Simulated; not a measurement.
Values are calculated unless marked as measured or tabulated.
All-electron atom: the calcium ion Ca3+ in [Ne] 3s2 3p5.

Level of theory: scalar-relativistic Kohn-Sham, LDA (Slater exchange, Perdew-Zunger correlation), spin-polarised, spherical densities, finite nucleus; open shells are filled with parallel spins first; Fermi nuclear charge, rms radius 3.4776 fm (a radial shooting solver on a logarithmic mesh with Libxc functionals).

Energy parts (hartree):
| part | energy |
|---|---|
| total | -676.13684 |
| kinetic | 680.38387 |
| electron-nucleus | -1586.49117 |
| Hartree | 263.33068 |
| exchange-correlation | -33.36023 |

Orbitals (lengths in bohr, moments of r in powers of bohr):
orbital  occ.  eigenvalue (hartree)     <r^2>
1s up       1             -146.0740  0.007977
1s down     1             -146.0615  0.007977
2s up       1             -16.49909    0.1580
2s down     1             -16.48654    0.1579
2p up       3             -13.61934    0.1332
2p down     3             -13.60375    0.1331
3s up       1              -2.93022     1.450
3s down     1              -2.88409     1.459
3p up       3              -2.21471     1.688
3p down     2              -2.17087     1.707
3d up       0              -1.16067     2.492
3d down     0              -1.12455     2.576
4s up       0              -0.87652     8.862
4s down     0              -0.86696     9.006

The highest occupied level is 3p down at -59.072 eV. Summed over all electrons, <r^2> = 12.52 bohr^2, which gives a Langevin (diamagnetic) susceptibility term of -9.91 x 10^-6 cm^3/mol. The spin density at the nucleus is -0.0741 e/bohr^3 (1s -0.2450, 2s -0.0105, 3s 0.1814). The electron density at the nucleus is 6150 e/bohr^3 (large components only). The density falls to 0.001 e/bohr^3 at r = 2.81 bohr.

Run on one thread of a shared host, so times are rough (Arm Neoverse V2): 0.09 s of CPU time, 0.09 s wall, 13 iterations on 2189 mesh points.
